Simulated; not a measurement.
Values are calculated unless marked as measured or tabulated.
Charge is removed step by step from the 5d level of Fm, starting from [Rn] 5f12 7s2. Code: a radial shooting solver on a logarithmic mesh with Libxc functionals. Model: scalar-relativistic Kohn-Sham, r2SCAN, spin-unpolarised, spherical densities, finite nucleus; meta-GGA in the generalised Kohn-Sham scheme; Fermi nuclear charge, rms radius 5.89 fm (estimated from 0.836 A^(1/3) + 0.57 fm).

\begin{tabular}{lrrr}
removed (e) & E - E(0) (eV) & eigenvalue (eV) & E minus straight line (eV) \\ \hline
0 & 0.000 & -139.35 & 0.000 \\
0.25 & 35.221 & -142.99 & -1.452 \\
0.5 & 71.379 & -146.84 & -1.967 \\
0.75 & 108.52 & -150.87 & -1.497 \\
1 & 146.69 & -155.05 & 0.000 \\
\end{tabular}

Removing the whole electron costs 146.69 eV by Delta-SCF, against 139.35 eV from minus the eigenvalue at the starting occupation. Slater's transition state (half an electron removed) gives 146.84 eV. Integrating minus the eigenvalue over the occupation (Janak's theorem) gives 146.96 eV. In this scalar-relativistic scheme the density is built from large components alone, so the theorem holds only approximately. The mean slope of the eigenvalue, de/dn, is 15.7 eV per electron.

Time and hardware: 5 timed runs behind this took 0.32 to 0.37 s of wall time each (median 0.35 s), on one thread (processor not recorded).
